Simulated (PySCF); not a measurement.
[V(NCS)(NH3)5]2+ holds V(III), d2, at total charge +2. The structure is a PBE0-D3(BJ)/def2-SVP, IEF-PCM water geometry optimised for multiplicity 3; coordination octahedral, point group C1, metal–donor distances 1.96–2.14 Å.

```
24

V     0.000    0.000    0.000
N     0.024   -0.030    1.959
C     0.061   -0.059    3.147
S     0.109   -0.101    4.744
N     0.049    0.015   -2.136
H    -0.874   -0.022   -2.575
H     0.508    0.848   -2.514
H     0.565   -0.780   -2.522
N     2.129   -0.001   -0.058
H     2.543    0.933   -0.029
H     2.508   -0.497    0.752
H     2.528   -0.462   -0.880
N    -2.130    0.021   -0.035
H    -2.558   -0.907   -0.052
H    -2.486    0.477    0.809
H    -2.541    0.533   -0.820
N    -0.030    2.129   -0.073
H    -0.041    2.514    0.875
H     0.777    2.550   -0.540
H    -0.855    2.513   -0.541
N    -0.007   -2.131   -0.025
H    -0.032   -2.567   -0.950
H     0.819   -2.513    0.441
H    -0.807   -2.511    0.485
```

Method (PySCF 2.14, density fitting): CASSCF(2,5) with orbitals averaged over all microstates of the shell, strongly contracted NEVPT2 on the averaged canonical orbitals; basis x2c-TZVPall on the metal, x2c-SVPall elsewhere; spin-free X2C; IEF-PCM water; spin-orbit coupling by state interaction with the mean-field operator over all roots.

**Question.** What is the ground state?

**Answer.** 3T1g-like (S = 1, orbital degeneracy 1), with 2.0 electrons in the lower (t2g-type) set and 0.0 in the upper (eg-type) set, by NEVPT2; the next part of the same split term lies only 54 cm⁻¹ higher, which doesn't decide their order.

**Question.** List the excited states of the same spin.

**Answer.** By NEVPT2, the lowest six: 3T1g-like at 54 cm⁻¹; 3T1g-like at 994 cm⁻¹; 3T2g-like at 20169 cm⁻¹ (496 nm); 3T2g-like at 20251 cm⁻¹ (494 nm); 3T2g-like at 20736 cm⁻¹ (482 nm); 3T1g-like at 28111 cm⁻¹ (356 nm). The strongest, at 28111 cm⁻¹, has f = 1.7e-05.

**Question.** Which is the lowest state of another spin?

**Answer.** 1Eg-like at 11312 cm⁻¹ by NEVPT2; CASSCF alone puts it at 13377 cm⁻¹ above the same ground state.

**Question.** Give the fitted ligand-field and repulsion parameters.

**Answer.** At CASSCF level (the NEVPT2 levels don't fit a ligand-field model well): orbital energies 0, 891, 988, 18385, 20407 cm⁻¹; 10Dq = 18769 cm⁻¹ (difference of the means of two sets cut by energy, which in a strongly distorted field needn't be the cubic ones); B = 939 cm⁻¹; C = 3548 cm⁻¹; B over its free-ion value at the same level 0.865; rms of the fit 168 cm⁻¹; ζ = 189 cm⁻¹ (free ion 209).

**Question.** What magnetic behaviour follows?

**Answer.** Degenerate or low-lying orbital states mix with the ground state, so no spin-only Hamiltonian applies. The lowest spin-orbit level is 1-fold; the next lies at 2.6 cm⁻¹. The two lowest states form a pseudo-doublet split by 2.594 cm⁻¹ with g_z = 1.47. μeff is 2.73 μB at 300 K and 1.00 μB at 10 K; the spin-only value is 2.83 μB.

3T1g-like (54 cm⁻¹) lies within 300 cm⁻¹ of 3T1g-like at NEVPT2 level, inside the method's error: they are parts of one split term, whose order is undecided, and g values and low-temperature moments can hang on it. NEVPT2 lifts 3T2g-like from 17293 to 20251 cm⁻¹; on the d shell alone it tends to overshoot states that fill the eg-type orbitals. NEVPT2 on the d shell alone tends to put d–d bands too high for such charged or covalently bound ions.

The job took 46 s on one thread of Arm Neoverse V2 (shared host), with 239 basis functions and a peak of 1.3 GiB, launched as `OMP_NUM_THREADS=1 python lf_run.py task.json out`.
